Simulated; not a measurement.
`C=[CH][Ga]([F])[Br]` and `C=[CH][Ga]([F])[F]` differ in one atom or group.

PBE0-D4/def2-TZVP geometries, multiplicity 1. Each molecule was computed in one conformer, which needn't be the lowest.

Scalar relativity is left out up to krypton. Spin–orbit coupling is left out; it splits and shifts lone-pair levels of the heavy atoms by tenths of an eV.

```
                                      property  `C=[CH][Ga]([F])[Br]`
size of the dipole moment (PBE/def2-TZVPP) / D                   2.99
         HOMO–LUMO gap (B3LYP/def2-TZVPP) / eV                   6.23
          HOMO–LUMO gap (PBE0/def2-TZVPP) / eV                   6.74
             HOMO energy (PBE/def2-TZVPP) / eV                  -7.24
           HOMO–LUMO gap (PBE/def2-TZVPP) / eV                   4.56
           LUMO energy (B3LYP/def2-TZVPP) / eV                  -2.05
```

Q: What does the change do to each property? (An estimate is asked.)

A: Computed: 
| property | `C=[CH][Ga]([F])[F]` | shift |
| --- | --- | --- |
| size of the dipole moment (PBE/def2-TZVPP) / D | 3.57 | 0.58 |
| HOMO–LUMO gap (B3LYP/def2-TZVPP) / eV | 6.72 | 0.49 |
| HOMO–LUMO gap (PBE0/def2-TZVPP) / eV | 7.22 | 0.48 |
| HOMO energy (PBE/def2-TZVPP) / eV | -7.80 | -0.56 |
| HOMO–LUMO gap (PBE/def2-TZVPP) / eV | 5.17 | 0.61 |
| LUMO energy (B3LYP/def2-TZVPP) / eV | -1.99 | 0.06 |

With PBE0 the HOMO falls by 0.40 eV and the LUMO rises by 0.08 eV, so the gap widens by about 0.48 eV. PBE moves the HOMO by -0.56 eV and ωB97M-V by -0.43 eV. Dipoles are sizes alone; their direction can turn.

Positive LUMOs are unbound, so they and the gaps depend on the basis.

B3LYP here is the variant with VWN-RPA as its local correlation; programs differ in this.

Wall times of runs on species here (8 atoms): PBE0-D4/def2-TZVPP single point (2 runs), 1.3 to 4.7 s each; B97M-V/def2-TZVPP single point (2 runs), 2.7 to 14 s each; wB97M-V/def2-TZVPP single point (2 runs), 4.2 to 16 s each; PBE0-D4/def2-TZVP relaxation (2 runs), 14 to 38 s each; PBE0-D4/def2-TZVP vibrational analysis (2 runs), 58 s to 3.3 min each. They ran on 4 threads of Arm Neoverse V1 or Intel Xeon 6975P-C. The hosts were shared, so the times are rough. The program was a development build.
